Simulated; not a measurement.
The numbers below are computed, except where a source is named.
Sn I, 50 electrons, occupied as [Kr] 4d10 5s2 5p2.

Level of theory: scalar-relativistic Kohn-Sham, PBE, spin-polarised, spherical densities, finite nucleus; open shells are filled with parallel spins first (spin-orbit coupling, left out, can overturn this in heavy ions); Fermi nuclear charge, rms radius 4.6519 fm (a radial shooting solver on a logarithmic mesh with Libxc functionals).

Energy parts (hartree):
part                        energy
total                  -6177.06463
kinetic                 6448.97396
electron-nucleus      -14937.21542
Hartree                 2475.96801
exchange-correlation    -164.79118

Orbitals (lengths in bohr, moments of r in powers of bohr):
orbital  occ.  eigenvalue (hartree)      <r^4>   <1/r>      <r>
1s up       1             -1066.181  3.406e-06   53.08  0.02906
1s down     1             -1066.180  3.406e-06   53.08  0.02906
2s up       1             -160.9519  0.0005925   12.11   0.1255
2s down     1             -160.9516  0.0005925   12.11   0.1255
2p up       3             -144.4910  0.0004262   11.65   0.1096
2p down     3             -144.4902  0.0004262   11.65   0.1096
3s up       1             -31.05497    0.02645   4.302   0.3394
3s down     1             -31.05407    0.02645   4.302   0.3394
3p up       3             -25.67509    0.02800   4.095   0.3377
3p down     3             -25.67406    0.02800   4.095   0.3377
3d up       5             -17.39221    0.02549   3.865   0.3146
3d down     5             -17.39130    0.02549   3.865   0.3146
4s up       1              -4.91647     0.8574   1.695   0.8186
4s down     1              -4.91437     0.8562   1.695   0.8186
4p up       3              -3.29146      1.253   1.538   0.8861
4p down     3              -3.28916      1.247   1.538   0.8856
4d up       5              -0.94647      3.959   1.214    1.103
4d down     5              -0.94035      3.786   1.219    1.096
5s up       1              -0.40315      70.24  0.5344    2.407
5s down     1              -0.35931      69.06  0.5425    2.385
5p up       2              -0.15277      254.8  0.3980    3.205
5p down     0              -0.10513      292.6  0.3943    3.268

The highest occupied level is 5p up at -4.157 eV. The spin density at the nucleus is -1.824 e/bohr^3 (1s -0.127, 2s 0.049, 3s 0.021, 4s 0.076, 5s -1.842). Spin moment in Bohr magnetons: 2. The density falls to 0.001 e/bohr^3 at r = 4.71 bohr. The electron density at the nucleus is 1.966e+05 e/bohr^3 (large components only).

Run time: the run behind this took 0.22 s of wall time on one thread (processor not recorded).
